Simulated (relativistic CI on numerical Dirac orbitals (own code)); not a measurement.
**Sensitivity of the levels of Cn⁷⁴⁺ to α and to the nuclear radius**

Computed by Dirac-Coulomb-Breit CI, orbitals from a KLI potential per configuration, derivatives by finite differences, unscaled Slater integrals, QED left out (own radial code, finite nucleus).

CI space (outside the closed core [Ar] 3d10): 4s²4p⁶4d², 4s²4p⁶4d4f, 4s²4p⁶4f², 4s²4p⁵4d³, 4s²4p⁴4d⁴, 4s4p⁶4d²4f, 4p⁶4d⁴, 4s²4p⁶4f5s. Levels of other configurations are missing.

With x = (α/α₀)² − 1 an excitation energy changes as ω = ω₀ + qx; K = 2q/ω₀ is the relative enhancement. Terms are leading LS components, so labels can repeat. The field-shift factor is F = δν/δ⟨r²⟩ for the transition from the lowest level.

Lowest level 4s²4p⁶4d² ³F2.

| Level | ω₀ (cm⁻¹) | q (cm⁻¹) | F (GHz/fm²) |
| --- | --- | --- | --- |
| 4s²4p⁶4d² ³P0 | 129219 | 14450 | 1.07 |
| 4s²4p⁶4d² ³F3 | 1286228 | 1.375e+06 | 383 |
| 4s²4p⁶4d² ³P2 | 1342252 | 1.377e+06 | 385 |
| 4s²4p⁶4d² ³P1 | 1366867 | 1.382e+06 | 386 |
| 4s²4p⁶4d² ¹G4 | 1370322 | 1.374e+06 | 389 |
| 4s²4p⁵4d³ ³D°2 | 2534752 | 249500 | 458 |
| 4s²4p⁵4d³ ³P°1 | 2583072 | 264600 | 472 |
| 4s²4p⁵4d³ ³P°0 | 2587044 | 249300 | 474 |
| 4s²4p⁵4d³ ³F°3 | 2603668 | 247100 | 455 |
| 4s²4p⁶4d² ³F4 | 2618064 | 2.751e+06 | 768 |
| 4s²4p⁶4d² ¹D2 | 2662987 | 2.756e+06 | 773 |
| 4s²4p⁶4d² ¹S0 | 2781989 | 2.76e+06 | 776 |
| 4s²4p⁵4d³ ⁵F°3 | 3748572 | 1.615e+06 | 839 |

At this charge energies of transitions that change n are usually good to better than 1 %, and those within a shell (Δn = 0) to a few per cent.

Question: Which transition from the lowest level has the largest |K|?

Answer: 4s²4p⁶4d² ³F3 at 1286228 cm⁻¹, K = 2.14.
